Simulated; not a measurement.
All-electron atom: Rg5+ in [Hg] 5f14 6p5 6d7 (not the ground configuration).

Calculated with a radial shooting solver on a logarithmic mesh with Libxc functionals: non-relativistic Kohn-Sham, PBE, spin-polarised, spherical densities, point nucleus; open shells are filled with parallel spins first (spin-orbit coupling, left out, can overturn this in heavy ions); relativity is left out, which matters for an element this heavy.

Energy parts (eV):
| part | energy |
|---|---|
| total | -1090471.18 |
| kinetic | 1090295.21 |
| electron-nucleus | -2578643.51 |
| Hartree | 413928.39 |
| exchange-correlation | -16051.27 |

Orbitals (lengths in bohr, moments of r in powers of bohr; r(90%) holds 90 % of the orbital's charge):
orbital  occ.  eigenvalue (eV)      <r>      <r^2>       <r^4>  r(90%)
1s up       1        -148413.9  0.01361  0.0002472   1.537e-07  0.0242
1s down     1        -148413.9  0.01361  0.0002472   1.537e-07  0.0242
2s up       1        -26796.18  0.05656   0.003744  0.00002333  0.0865
2s down     1        -26795.97  0.05656   0.003744  0.00002333  0.0865
2p up       3        -26087.32  0.04759   0.002735  0.00001431  0.0766
2p down     3        -26087.12  0.04759   0.002735  0.00001431  0.0766
3s up       1        -7239.472   0.1388    0.02193   0.0007081   0.202
3s down     1        -7239.365   0.1388    0.02193   0.0007081   0.202
3p up       3        -6877.982   0.1311    0.01982   0.0006028   0.194
3p down     3        -6877.869   0.1311    0.01982   0.0006028   0.194
3d up       5        -6202.088   0.1127    0.01475   0.0003701   0.173
3d down     5        -6201.934   0.1127    0.01475   0.0003701   0.173
4s up       1        -2072.275   0.2868    0.09239     0.01197   0.406
4s down     1        -2072.111   0.2868    0.09239     0.01196   0.406
4p up       3        -1894.433   0.2837    0.09104     0.01184   0.406
4p down     3        -1894.254   0.2837    0.09103     0.01184   0.406
4d up       5        -1560.029   0.2748    0.08648     0.01120   0.403
4d down     5        -1559.824   0.2748    0.08648     0.01120   0.403
4f up       7        -1088.745   0.2533    0.07374    0.009047   0.383
4f down     7        -1088.553   0.2533    0.07374    0.009045   0.383
5s up       1        -545.9065   0.5617     0.3519      0.1710   0.787
5s down     1        -545.5472   0.5617     0.3519      0.1708   0.787
5p up       3        -468.3795   0.5752     0.3705      0.1923   0.812
5p down     3        -468.0147   0.5752     0.3703      0.1920   0.812
5d up       5        -327.5762   0.6078     0.4175      0.2538   0.873
5d down     5        -327.1682   0.6074     0.4168      0.2525   0.872
5f up       7        -148.0628   0.6966     0.5617      0.5155    1.04
5f down     7        -147.4074   0.6940     0.5568      0.5043    1.04
6s up       1        -135.2059    1.170      1.519       3.200    1.64
6s down     1        -132.5625    1.166      1.510       3.174    1.64
6p up       3        -109.3489    1.257      1.760       4.369    1.78
6p down     2        -106.5406    1.255      1.755       4.370    1.78
6d up       5         -67.7154    1.516      2.578       9.810    2.18
6d down     2         -64.8657    1.526      2.621       10.25    2.21

The highest occupied level is 6d down at -64.866 eV. The spin density at the nucleus is -3.520 e/bohr^3 (1s -0.295, 2s -0.113, 3s -0.149, 4s 0.003, 5s 0.571, 6s -3.538). Summed over all electrons, <r^2> = 47.84 bohr^2, which gives a Langevin (diamagnetic) susceptibility term of -37.9 x 10^-6 cm^3/mol. The density falls to 0.001 e/bohr^3 at r = 3.19 bohr.

Run time: the calculation behind this took 0.26 s of wall time on one thread (processor not recorded).
